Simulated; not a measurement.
Q: The table gives one normalised radial function P(r) = r R(r) of Ac5+ in [Hg] 6p4 (r in bohr). Calculated with a radial shooting solver on a logarithmic mesh with Libxc functionals: scalar-relativistic Kohn-Sham, r2SCAN, spin-polarised, spherical densities, finite nucleus; open shells are filled with parallel spins first (spin-orbit coupling, left out, can overturn this in heavy ions); meta-GGA in the generalised Kohn-Sham scheme; Fermi nuclear charge, rms radius 5.6697 fm.

r         P
0.002813   0.0103
0.003783   0.0163
0.005086   0.0257
0.006783   0.0392
0.00912    0.0592
0.01216    0.0853
0.01635    0.1176
0.02199    0.1493
0.02932    0.1663
0.03943    0.1472
0.05258    0.0714
0.0707    -0.0639
0.09505   -0.1986
0.1268    -0.2163
0.1704    -0.0351
0.2273     0.2348
0.3056     0.3091
0.4109    -0.0019
0.5481    -0.4094
0.7369    -0.4231
0.9828     0.0889
1.321      0.7028
1.777      0.8876
2.369      0.6122
3.186      0.2374
4.249      0.0497
5.713      0.0043

Which n and l does it have? It may be an empty orbital.

A: n = 6, l = 1: the number of nodes gives n - l - 1 = 4, the rise at small r (about r^(l+1), flatter next to the nucleus through relativity) gives l, and the extent must fit the shell. The curve is that of 6p down; the table hardly tells the two spins apart. 6p down: eigenvalue -62.995 eV, 4 radial nodes at r = 0.0622, 0.177, 0.410, 0.945 bohr, <r> = 1.82 bohr, 90 % of the charge inside 2.58 bohr.

Run time: the calculation behind this needed 0.36 s (wall time) on one thread (processor not recorded).
